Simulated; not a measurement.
Input (CCSD(T)/6-31G*):

Input:
```yaml
crystal:
  periodic: [false, false, false]
  atoms:
    - {symbol: C, position_ang: [-1.82218750, 0.24307566, 0.10819606]}
    - {symbol: C, position_ang: [-1.22213645, -1.16267384, 0.15283287]}
    - {symbol: C, position_ang: [0.22796139, -1.14022406, 0.63853621]}
    - {symbol: C, position_ang: [1.09470982, -0.20930879, -0.23353200]}
    - {symbol: C, position_ang: [0.48895875, 1.20890343, -0.24346996]}
    - {symbol: C, position_ang: [-0.96090815, 1.18853225, -0.72995374]}
    - {symbol: N, position_ang: [2.46339981, -0.19749596, 0.20294376]}
    - {symbol: H, position_ang: [-1.89684243, 0.63460341, 1.12889625]}
    - {symbol: H, position_ang: [-2.83967731, 0.20734390, -0.28806036]}
    - {symbol: H, position_ang: [-1.81744792, -1.80990813, 0.80134072]}
    - {symbol: H, position_ang: [-1.25937142, -1.60508446, -0.84826751]}
    - {symbol: H, position_ang: [0.65412765, -2.14503826, 0.63058421]}
    - {symbol: H, position_ang: [0.26551232, -0.78226306, 1.67391782]}
    - {symbol: H, position_ang: [1.07646839, -0.59284934, -1.26044841]}
    - {symbol: H, position_ang: [0.53163708, 1.61301407, 0.77458425]}
    - {symbol: H, position_ang: [1.09902353, 1.85928252, -0.87288278]}
    - {symbol: H, position_ang: [-0.98452659, 0.86867832, -1.77706939]}
    - {symbol: H, position_ang: [-1.37186149, 2.20062802, -0.70445990]}
    - {symbol: H, position_ang: [2.46077235, 0.16423681, 1.16560215]}
basis:
  gaussian:
    orbitals: 6-31G*
magnetization: {spin_polarized: true, initial_magnetization: 1}
correlation: {method: ccsd_t, electrons: outside_noble_gas}
```

Output:

```
Functional definition: HF
integrals: 0.48 GiB planned
1392 factors; integrals over basis functions are off by at most 7.4e-4 eV
0.61 GiB of device memory are held for the factors and their scratch space
mean field: 0.76 GiB planned
mean field evaluation 1: about -7848.6875 eV, gradient 2.5e1 eV
mean field evaluation 2: about -7848.6862 eV, gradient 2.5e1 eV
mean field evaluation 4: about -7853.3437 eV, gradient 3.5e0 eV
mean field evaluation 8: about -7853.4897 eV, gradient 7.2e-2 eV
mean field evaluation 16: about -7852.7595 eV, gradient 9.5e0 eV
mean field evaluation 32: about -7853.4893 eV, gradient 2.0e-5 eV
mean field evaluation 64: about -7851.3288 eV, gradient 4.6e-2 eV
mean field -7853.48926011 eV, -288.6104070228 hartree, gradient 1.5e-6 eV, S^2 0.760020; 2 other end points of the search recorded, 0 dependent functions left out
determinant -7853.48926011 eV, -288.6104070228 hartree, with singles and doubles -7880.49335185 eV, -289.6027890904 hartree
determinant -7851.32324659 eV, -288.5308074940 hartree, with singles and doubles -7878.37155292 eV, -289.5248144179 hartree
7 core orbitals not correlated
reference -7853.48926011 eV, -288.6104070228 hartree; 21, 20 occupied and 101, 102 virtual orbitals, 1392 factors
second order -24.84955759 eV of doubles, -0.00000000 eV of singles
coupled cluster: 3.56 GiB planned
cycle   1  -27.00366981 eV  change    4.2e-4 eV  update   1.2e-3
cycle   2  -27.00385095 eV  change   -1.8e-4 eV  update   7.9e-4
cycle   3  -27.00338061 eV  change    4.7e-4 eV  update   3.4e-4
cycle   4  -27.00353576 eV  change   -1.6e-4 eV  update   1.1e-4
cycle   5  -27.00383698 eV  change   -3.0e-4 eV  update   3.1e-5
cycle   6  -27.00392699 eV  change   -9.0e-5 eV  update   1.1e-5
cycle   7  -27.00391872 eV  change    8.3e-6 eV  update   3.8e-6
perturbative correction -0.84634808 eV, -0.0311027183 hartree
Total energy: -7881.33952691 eV, -289.6338854500 hartree
```

It need not be the lowest isomer of its formula.
